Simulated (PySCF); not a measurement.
Isomers of C2H14NPSi4, mass 194.994 u with the commonest isotopes. Computed with PBE0/pcSseg-1 in PySCF (dipole) on a GFN2-xTB geometry, gas phase. One conformer each, none proved a minimum here; rigid rotors.

Question: Order these by rotational constant B, largest first.
A. `[CH3:1][NH:2][Si@@:3]1([PH2:4])[CH2:5][SiH2:6][SiH2:7][SiH2:8]1` with C1–N2–Si3–P4 -175°, N2–Si3–P4–H -88° and 179°, N2–Si3–C5–Si6 158°, Si3–C5–Si6–Si7 -38°, C5–Si6–Si7–Si8 22°, Si6–Si7–Si8–Si3 -4°
B. `[CH3:1][N:2]1[CH2:3][Si:4]([SiH3:5])([SiH3:6])[Si@H:7]1[PH2:8]` with Si4–Si7–P8–H -81° and 11°, C1–N2–C3–Si4 -179°, N2–C3–Si4–Si5 126°, C3–Si4–Si7–P8 -113°, C1–N2–Si7–Si4 174°
C. `[CH3:1][Si@@H:2]1[SiH2:3][Si@H:4]([CH3:5])[Si@@:6]1([NH2:7])[PH2:8]` with Si4–Si6–N7–H -59° and 155°, Si4–Si6–P8–H -31° and 61°, C1–Si2–Si3–Si4 -101°, Si2–Si3–Si4–C5 102°, Si3–Si4–Si6–N7 135°, C1–Si2–Si6–Si4 102°

Answer: C (656.0 MHz), A (601.6 MHz), B (518.2 MHz).

Question: Order these by dipole moment, smallest first.
A. `[CH3:1][Si@@H:2]1[SiH2:3][Si@H:4]([CH3:5])[Si@@:6]1([NH2:7])[PH2:8]` with Si4–Si6–N7–H -59° and 155°, Si4–Si6–P8–H -31° and 61°, C1–Si2–Si3–Si4 -101°, Si2–Si3–Si4–C5 102°, Si3–Si4–Si6–N7 135°, C1–Si2–Si6–Si4 102°
B. `[CH3:1][NH:2][Si@@:3]1([PH2:4])[CH2:5][SiH2:6][SiH2:7][SiH2:8]1` with C1–N2–Si3–P4 -175°, N2–Si3–P4–H -88° and 179°, N2–Si3–C5–Si6 158°, Si3–C5–Si6–Si7 -38°, C5–Si6–Si7–Si8 22°, Si6–Si7–Si8–Si3 -4°
C. `[CH3:1][N:2]1[CH2:3][Si:4]([SiH3:5])([SiH3:6])[Si@H:7]1[PH2:8]` with Si4–Si7–P8–H -81° and 11°, C1–N2–C3–Si4 -179°, N2–C3–Si4–Si5 126°, C3–Si4–Si7–P8 -113°, C1–N2–Si7–Si4 174°

Answer: C (0.76 D), B (1.42 D), A (1.83 D).

Question: Order these by out-of-plane moment Σ m c² = (Ia + Ib − Ic)/2, smallest first.
A. `[CH3:1][N:2]1[CH2:3][Si:4]([SiH3:5])([SiH3:6])[Si@H:7]1[PH2:8]` with Si4–Si7–P8–H -81° and 11°, C1–N2–C3–Si4 -179°, N2–C3–Si4–Si5 126°, C3–Si4–Si7–P8 -113°, C1–N2–Si7–Si4 174°
B. `[CH3:1][NH:2][Si@@:3]1([PH2:4])[CH2:5][SiH2:6][SiH2:7][SiH2:8]1` with C1–N2–Si3–P4 -175°, N2–Si3–P4–H -88° and 179°, N2–Si3–C5–Si6 158°, Si3–C5–Si6–Si7 -38°, C5–Si6–Si7–Si8 22°, Si6–Si7–Si8–Si3 -4°
C. `[CH3:1][Si@@H:2]1[SiH2:3][Si@H:4]([CH3:5])[Si@@:6]1([NH2:7])[PH2:8]` with Si4–Si6–N7–H -59° and 155°, Si4–Si6–P8–H -31° and 61°, C1–Si2–Si3–Si4 -101°, Si2–Si3–Si4–C5 102°, Si3–Si4–Si6–N7 135°, C1–Si2–Si6–Si4 102°

Answer: B (199.28 u·Å²), A (201.99 u·Å²), C (208.95 u·Å²).

```json
{"SMILES": "C[Si@@H]1[SiH2][Si@H](C)[Si@@]1(N)P", "point group": "C1", "Ia (u·Å²)": "569.34", "Ib (u·Å²)": "770.34", "Ic (u·Å²)": "921.78", "κ": "-0.36", "μa (D)": "0.24", "μb (D)": "0.13", "μc (D)": "1.81"}
{"SMILES": "CN1C[Si]([SiH3])([SiH3])[Si@H]1P", "point group": "C1", "Ia (u·Å²)": "513.97", "Ib (u·Å²)": "975.19", "Ic (u·Å²)": "1085.19", "κ": "-0.80", "μa (D)": "0.52", "μb (D)": "0.18", "μc (D)": "0.52"}
{"SMILES": "CN[Si@@]1(P)C[SiH2][SiH2][SiH2]1", "point group": "C1", "Ia (u·Å²)": "508.84", "Ib (u·Å²)": "840.07", "Ic (u·Å²)": "950.35", "κ": "-0.70", "μa (D)": "0.61", "μb (D)": "0.90", "μc (D)": "0.91"}
```

Time and hardware: 3 timed runs behind this (PBE0/pcSseg-1 NMR shielding; inputs of 22 atoms) took 68 to 99 s of wall time each, on one thread of Arm Neoverse V1. The hosts were shared with other jobs.
